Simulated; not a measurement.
Results of a calculation; reference values are marked as such.
All-electron atom: Br4+ in [Ar] 3d10 4s2 4f1 (not the ground configuration).

Level of theory: scalar-relativistic Kohn-Sham, exchange-only LDA, spin-polarised, spherical densities, point nucleus; open shells are filled with parallel spins first (a radial shooting solver on a logarithmic mesh with Libxc functionals).

Energy parts (eV):
total: -70602.065
kinetic: 72170.207
electron-nucleus: -168619.358
Hartree: 28129.805
exchange: -2282.720

Orbitals (lengths in bohr, moments of r in powers of bohr):
orbital  occ.  eigenvalue (eV)   <1/r>
1s up       1        -13356.88   35.61
1s down     1        -13356.88   35.61
2s up       1        -1790.637   7.886
2s down     1        -1790.643   7.886
2p up       3        -1588.097   7.725
2p down     3        -1588.102   7.725
3s up       1        -296.4907   2.594
3s down     1        -296.4892   2.594
3p up       3        -232.4633   2.445
3p down     3        -232.4593   2.446
3d up       5        -126.0485   2.167
3d down     5        -126.0345   2.168
4s up       1         -71.3185  0.9015
4s down     1         -70.7458  0.9099
4f up       1         -19.3037  0.3540
4f down     0         -16.9823  0.3634

The highest occupied level is 4f up at -19.304 eV. Summed over all electrons, <r^2> = 24.34 bohr^2, which gives a Langevin (diamagnetic) susceptibility term of -19.3 x 10^-6 cm^3/mol. Spin moment in Bohr magnetons: 1. The density falls to 0.001 e/bohr^3 at r = 4.13 bohr.

Run on one thread of a shared host, so times are rough (Intel(R) Xeon(R) Platinum 8259CL CPU @ 2.50GHz): 0.22 s of CPU time, 0.22 s wall, 14 iterations on 2476 mesh points.
